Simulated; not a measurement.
Cost and result up the ladder for Cu(PMe3)(SMe) (C₄H₁₂CuPS) (19 atoms). Charge 0, multiplicity 1. Geometry: r2SCAN-D4/def2-SVP.

```xyz
19

C    -1.432   -0.801   -2.020
C     0.044   -2.188    0.012
C    -1.989   -0.308    0.751
C     2.858    2.718    1.302
Cu    0.877    1.074   -0.411
P    -0.585   -0.515   -0.416
S     2.317    2.660   -0.454
H    -2.164   -1.622   -1.946
H    -0.686   -1.048   -2.790
H    -1.949    0.119   -2.331
H     0.831   -2.475   -0.701
H     0.491   -2.164    1.017
H    -0.761   -2.940   -0.010
H    -1.602   -0.228    1.778
H    -2.523    0.626    0.517
H    -2.692   -1.155    0.693
H     2.030    2.957    1.987
H     3.612    3.515    1.397
H     3.325    1.775    1.626
```

The program on 4 threads of Arm Neoverse V1 on a shared host. Times are rough, and most runs start from the orbitals of an earlier one. PBE0-D4/def2-TZVP serves as the yardstick here, not as an exact answer. Differences are given only for rows in sets of like size (and for xTB, whose basis is part of the method), since another set adds its own error. Binding counts from free atoms at the same level (C triplet, Cu doublet, P quartet, S triplet, H doublet; other spins of the atoms weren't run), without zero-point energy or a counterpoise term.

Correlated methods freeze 23 core orbitals. No other spin state of charge 0 was run.

Correlated methods converge slowly with the basis.

```
                         level  functions  wall time
               PBE-D4/def2-SVP        183      3.3 s
         LDA (SPW92)/def2-TZVP        315      3.4 s
              PBE0-D4/def2-SVP        183      4.6 s
             BLYP-D4/def2-TZVP        315      6.5 s
PBE-D4/def2-TZVP (with forces)        315        7 s
           r2SCAN-D4/def2-TZVP        315       12 s
                 MP2/def2-TZVP        315       12 s
             PBE0-D4/def2-TZVP        315       14 s
```

**Question.** Estimate what each level gives for the binding energy per atom (eV).

**Answer.** 
```csv
level,binding energy per atom (eV),difference from PBE0-D4/def2-TZVP (eV)
PBE-D4/def2-SVP,3.80,–
LDA (SPW92)/def2-TZVP,4.21,0.50
PBE0-D4/def2-SVP,3.74,–
BLYP-D4/def2-TZVP,3.69,-0.02
PBE-D4/def2-TZVP (with forces),3.77,0.06
r2SCAN-D4/def2-TZVP,3.73,0.01
MP2/def2-TZVP,3.59,-0.12
PBE0-D4/def2-TZVP,3.72,0.00
```
